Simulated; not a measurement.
# Ligand exchange: C2H3F3Si + CHBr2F → C2H4F2Si + CBr2F2

Species: C2H3F3Si `C=C[Si](F)(F)F`, singlet; CHBr2F (dibromofluoromethane) `FC(Br)Br`, singlet; C2H4F2Si `C=C[SiH](F)F`, singlet; CBr2F2 (dibromodifluoromethane) `FC(F)(Br)Br`, singlet. The partners trade F for H: Si–F and C–H bonds give way to Si–H and C–F.

Shapes, held fixed at every level: PBE0-D4/def2-TZVP. Flexible molecules stand in one conformer, not always the lowest. Programs: an electronic-structure code. The zero-point and thermal change to 298 K, harmonic and unscaled (PBE0-D4/def2-TZVP), is -8.6 kJ/mol.

(1) Estimate ΔH(298 K) of this reaction.

Answers

(1) The highest level, CCSD(T)/def2-TZVPP, gives ΔH(298 K) = +216.6 kJ/mol; the levels span +189.6 to +225.3. The column of differences is taken from that level and isn't an error. No measured value is set beside it here. Relativity is left out for Br. Outer-core shells of Br are correlated in most correlated rows, in sets that cover them unevenly.

```tsv
level	kind	ΔH(298 K) (kJ/mol)	less CCSD(T)/def2-TZVPP
HF/def2-TZVPP	Hartree–Fock	+225.3	+8.7
BHLYP-D4/def2-TZVPP	global hybrid	+218.6	+2.0
PBE0-D4/def2-TZVPP	global hybrid	+203.9	-12.7
wB97M-V/def2-TZVPP	range-separated hybrid	+207.2	-9.4
B2PLYP/def2-TZVPP	double hybrid	+215.2	-1.4
MP2/def2-SVP	perturbation theory	+189.6	-27.0
CCSD/def2-TZVPP	coupled cluster or CI	+220.0	+3.4
CCSD(T)/def2-TZVPP	coupled cluster or CI	+216.6	0.0
```

Time and hardware: 28 timed runs behind this (inputs of 5 to 9 atoms) took 1.9 s to 3.7 min of wall time each (median 6.3 s), on 2 to 4 threads of various Arm Neoverse and Intel Xeon processors (where recorded). Some hosts were shared, and the program was a development build.
